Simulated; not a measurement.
Results at the PBE0-D4/def2-TZVP geometry: HOMO energy (PBE0/def2-TZVPP) -8.13 eV; size of the dipole moment (ωB97M-V/def2-TZVPP) 1.78 D; HOMO energy (PBE/def2-TZVPP) -6.88 eV.

Each molecule was computed in one conformer, which needn't be the lowest.

Q: Which molecule gave them?
A. `C[SiH2][SiH](C)F`
B. `CO[SiH2]S[SiH2]Cl`
C. `O[SiH](F)S[SiH2]Cl`
D. `O[SiH2]/C=C\[SiH2]O`

A: C. The others give `C[SiH2][SiH](C)F`: -7.74, 1.13, -6.56; `CO[SiH2]S[SiH2]Cl`: -7.75, 1.27, -6.52; `O[SiH2]/C=C\[SiH2]O`: -7.96, 2.92, -6.67.

Wall-clock time of a run on species here: PBE0-D4/def2-TZVP vibrational analysis, 1.8 min. It ran on 4 threads of AMD EPYC 9R45. Shared host; development build.
